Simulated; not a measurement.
Calculated with an electronic-structure code (gas phase, PBE0-D4/def2-TZVP geometries, no zero-point term in ΔE). CCSD(T)/CBS adds triple-zeta CCSD(T) − MP2 to the extrapolated MP2 energy (def2 sets, frozen cores). DFT in def2-TZVPP. B3LYP here is the variant with VWN-RPA as its local correlation; programs differ in this. For Ga, Se outer-core shells are correlated without core-valence functions, which leaves a few kJ/mol of doubt a bond. Scalar relativity is left out up to krypton. Each species was taken in one conformer, which may not be the lowest. Close contacts that the SMILES don't draw, and that count in the energies: Cl···Al 2.50 Å in `[CH3][Al]([CH3])[CH2]Cl`.

`[F][GaH][SeH]` + `[CH3][Al]([CH3])[CH2]Cl` → `Cl[CH2][GaH][SeH]` + `[CH3][Al]([CH3])[F]`  (redistribution)

```csv
level,ΔE (kJ/mol),difference from CCSD(T)/CBS
PBE-D4,-75.3,13.0
r2SCAN-D4,-74.7,13.6
PBE0-D4,-78.1,10.2
B3LYP-D4,-82.0,6.3
ωB97X-V,-77.3,11.0
ωB97M-V,-77.9,10.4
B2PLYP,-83.1,5.2
PBE,-76.1,12.2
r2SCAN,-75.2,13.1
PBE0,-78.8,9.5
B3LYP,-83.0,5.3
HF/def2-TZVPP,-82.9,5.4
MP2/def2-TZVPP,-86.1,2.2
SCS-MP2/def2-TZVPP,-84.4,3.9
CCSD/def2-TZVPP,-84.9,3.4
CCSD(T)/def2-TZVPP,-82.7,5.6
HF/def2-QZVPP,-82.6,5.7
MP2/def2-QZVPP,-89.2,-0.9
SCS-MP2/def2-QZVPP,-87.1,1.2
HF/CBS(def2),-82.6,5.7
MP2/CBS(def2),-91.6,-3.3
CCSD/CBS(def2),-90.5,-2.2
CCSD(T)/CBS,-88.3,0
```

Largest T1 diagnostic among the species: 0.012.

CCSD(T)/CBS has its own doubt, a few kJ/mol and more with outer-core shells, so smaller differences from it don't rank the levels.

Wall-clock times of runs on species here (5 to 13 atoms): PBE-D4/def2-TZVPP single point (4 runs), 1.7 to 2.9 s each on 2 to 4 threads; PBE0-D4/def2-TZVP vibrational analysis (2 runs), 61 s to 2.5 min each on 2 threads. They ran on Arm Neoverse V2 or Intel Xeon 6975P-C (where recorded). Some hosts were shared, and the program was a development build.
